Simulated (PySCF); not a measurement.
The vertical singlet excitations below were computed for one of the candidates. Method: TDDFT CAM-B3LYP/def2-SVPD, vertical, gas phase, core orbitals frozen in the response in PySCF 2.14.0, density-fitted response routines. Geometries: GFN2-xTB, one conformer each.

```csv
state,λ (nm),f
S1,251.0,0.453
S2,246.7,0.0008
S3,223.9,0.013
S4,213.4,0.0015
S5,206.1,0.162
S6,201.2,0.0042
S7,200.2,0.0003
S8,192.6,0.0008
```

Triplets computed (Tamm–Dancoff): 3.04, 4.50, 4.89 eV.

Orbital energies (eV): HOMO-3 -9.95, HOMO-2 -9.63, HOMO-1 -9.45, HOMO -7.31, LUMO 0.20, LUMO+1 0.59, LUMO+2 0.85.

Task: Which structure fits? All have the formula C4H8SSi2.
A. `C#C[SiH2]/C=C/S[SiH3]`
B. `C=C1C=C(S[SiH3])[SiH2]1`
C. `[SiH3]SC1=CC=C[SiH2]1`
D. `[SiH3]S[SiH]1C=CC=C1`

Result: B. Its S1 lies at 4.94 eV; the nearest of the others has S1 at 5.60 eV. S1 is HOMO→LUMO (93%). Löwdin shares by element: HOMO carbon 48% or more, sulfur 29% (atoms not listed hold the other 23%); LUMO carbon 62% or more, sulfur 11% (atoms not listed hold the other 27%). At the same level the other candidates give, for their lowest levels:
- `C#C[SiH2]/C=C/S[SiH3]`: 222 nm (f 0.370); 220 nm (f 0.010); 206 nm (f 0.003); 201 nm (f 0.000); 199 nm (f 0.001); T1 3.85 eV; HOMO -7.94, LUMO 0.57 eV
- `[SiH3]SC1=CC=C[SiH2]1`: 327 nm (f 0.156); 241 nm (f 0.003); 223 nm (f 0.001); 221 nm (f 0.005); 218 nm (f 0.000); T1 2.31 eV; HOMO -7.19, LUMO -0.49 eV
- `[SiH3]S[SiH]1C=CC=C1`: 293 nm (f 0.035); 253 nm (f 0.012); 226 nm (f 0.003); 202 nm (f 0.007); 198 nm (f 0.037); T1 2.56 eV; HOMO -8.13, LUMO -0.73 eV

Shape of the structure used: `[CH2:1]=[C:2]1[CH:3]=[C:4]([S:5][SiH3:6])[SiH2:7]1`: C3–C4–S5–Si6 2°.

Timing: 4 timed runs behind this (TDDFT CAM-B3LYP/def2-SVPD; inputs of 15 atoms) needed 90 s to 2.1 min of wall time each, on one thread of various Arm Neoverse and Intel Xeon processors. The hosts were shared with other jobs, which can slow a run.
